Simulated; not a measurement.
The numbers below are computed, except where a source is named.
Question: Ra76+, configuration [Ne] 3s2. Code: a radial shooting solver on a logarithmic mesh with Libxc functionals. Model: scalar-relativistic Kohn-Sham, r2SCAN, spin-polarised, spherical densities, finite nucleus; meta-GGA in the generalised Kohn-Sham scheme; Fermi nuclear charge, rms radius 5.7211 fm. Some entries of the table are withheld. Estimate them.

orbital  occ.  eigenvalue (eV)  r(max) (bohr)  <r^2> (bohr^2)
1s          2        -111576.0       0.008780       0.0002959
2s          2        -26152.06        0.05131        0.004332
2p          6        -23173.99            (1)        0.003755
3s          2        -10693.62            (2)         0.02436

Answer: 
(1) 2p r(max) (bohr): 0.04323
(2) 3s r(max) (bohr): 0.1387

The calculation behind this needed 0.08 s of wall time on one thread (processor not recorded).
